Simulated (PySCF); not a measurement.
Screening by computed properties: pick the candidate that meets the target.

All species are isolated and taken at one optimised geometry, non-relativistic unless stated. Electronic properties by PySCF.

Dipoles, sizes and rotational constants follow the conformer. The torsions of the flexible species, by atom-mapped SMILES:
- `[CH3:1][CH:2]([CH3:3])[CH2:4][CH2:5][O:6][CH:7]=[O:8]`: C1–C2–C4–C5 174°, C2–C4–C5–O6 -64°, C4–C5–O6–C7 109°, C5–O6–C7–O8 2°
- `[CH2:1]=[CH:2][C@@H:3]1[CH2:4][C@H:5]1[Cl:6]`: C1–C2–C3–C4 32°
- `[CH2:1]=[CH:2][C@H:3]([CH2:4][O:5][CH3:6])[O:7][CH3:8]`: C1–C2–C3–C4 -99°, C2–C3–C4–O5 156°, C3–C4–O5–C6 180°, C2–C3–O7–C8 -165°
- `[CH:1]#[C:2][C:3]#[C:4][CH2:5][S:6](=[O:7])(=[O:8])[OH:9]`: C4–C5–S6–O7 -57°, H–O9–S6–C5 119°
- `[CH3:1][CH2:2][O:3][CH2:4][CH2:5][C:6]([CH3:7])=[O:8]`: C1–C2–O3–C4 -69°, C2–O3–C4–C5 -163°, O3–C4–C5–C6 70°, C4–C5–C6–C7 -89°
- `[CH3:1][CH2:2][C@@H:3]1[CH2:4][O:5][C@H:6]1[O:7][CH3:8]`: C1–C2–C3–C4 174°, O5–C6–O7–C8 -69°
- `[CH3:1]/[N:2]=[CH:3]/[O:4][CH3:5]`: N2–C3–O4–C5 0°
- `[CH3:1][C:2](=[O:3])[O:4][C:5]([CH3:6])([CH3:7])[CH3:8]`: C1–C2–O4–C5 -179°, C2–O4–C5–C6 180°

Question: Wanted: electronic spatial extent ⟨r²⟩ about the centre of nuclear charge between 1200 bohr² and 1300 bohr² (PBE0/def2-SVPD) and lowest triplet excitation (Tamm–Dancoff) below 6 eV (TDA PBE0/def2-SVPD), at GFN2-xTB geometries. Which candidate meets both?
A. `C/N=C/OC`
B. `C=C[C@@H]1C[C@H]1Cl`
C. `CCOCCC(C)=O`
D. `C#CC#CCS(=O)(=O)O`
E. `CC[C@@H]1CO[C@H]1OC`
F. `C=C[C@H](COC)OC`
G. `CC(C)CCOC=O`

Answer: F. Computed values:
```csv
species,electronic spatial extent ⟨r²⟩ about the centre of nuclear charge,lowest triplet excitation (Tamm–Dancoff)
C/N=C/OC,500 bohr²,4.97 eV
C=C[C@@H]1C[C@H]1Cl,847 bohr²,4.11 eV
CC[C@@H]1CO[C@H]1OC,1153 bohr²,7.08 eV
CC(C)CCOC=O,1167 bohr²,5.41 eV
C=C[C@H](COC)OC,1268 bohr²,4.42 eV
CCOCCC(C)=O,1349 bohr²,3.84 eV
C#CC#CCS(=O)(=O)O,1688 bohr²,3.70 eV
```

Question: Wanted: dipole moment between 1.9 D and 3.2 D (PBE0/def2-SVPD) and HOMO–LUMO gap below 6.9 eV (PBE0/def2-SVPD), at GFN2-xTB geometries. Which candidate meets both?
A. `C#CC#CCS(=O)(=O)O`
B. `[C@H](OC)(COC)C=C`
C. `CC(C)CCOC=O`
D. `O=C(C)CCOCC`
E. `C=C[C@@H]1C[C@H]1Cl`

Answer: D. Computed values:
```csv
species,dipole moment,HOMO–LUMO gap
[C@H](OC)(COC)C=C,1.59 D,7.33 eV
C=C[C@@H]1C[C@H]1Cl,1.75 D,7.02 eV
CC(C)CCOC=O,2.04 D,8.37 eV
O=C(C)CCOCC,3.03 D,6.71 eV
C#CC#CCS(=O)(=O)O,3.40 D,6.39 eV
```

Question: Wanted: smallest rotational constant between 1 GHz and 1.2 GHz (GFN2-xTB) and lowest singlet excitation below 6.3 eV (TDDFT PBE0/def2-SVPD), at GFN2-xTB geometries. Which candidate meets both?
A. `C#CC#CCS(=O)(=O)O`
B. `CC(=O)OC(C)(C)C`
C. `C=C[C@@H]1C[C@H]1Cl`
D. `C=C[C@H](COC)OC`
E. `CC(CCOC=O)C`

Answer: E. Computed values:
| species | smallest rotational constant | lowest singlet excitation |
| --- | --- | --- |
| C#CC#CCS(=O)(=O)O | 0.653 GHz | 4.60 eV |
| C=C[C@H](COC)OC | 0.962 GHz | 6.16 eV |
| CC(CCOC=O)C | 1.096 GHz | 6.00 eV |
| CC(=O)OC(C)(C)C | 1.310 GHz | 5.82 eV |
| C=C[C@@H]1C[C@H]1Cl | 1.429 GHz | 6.35 eV |

Cost: 8 timed runs behind this (TDDFT PBE0/def2-SVPD; inputs of 12 to 20 atoms) took 15 s to 1.8 min of wall time each (median 53 s), on one thread of various AMD EPYC, Arm Neoverse and Intel Xeon processors. The hosts were shared with other jobs.
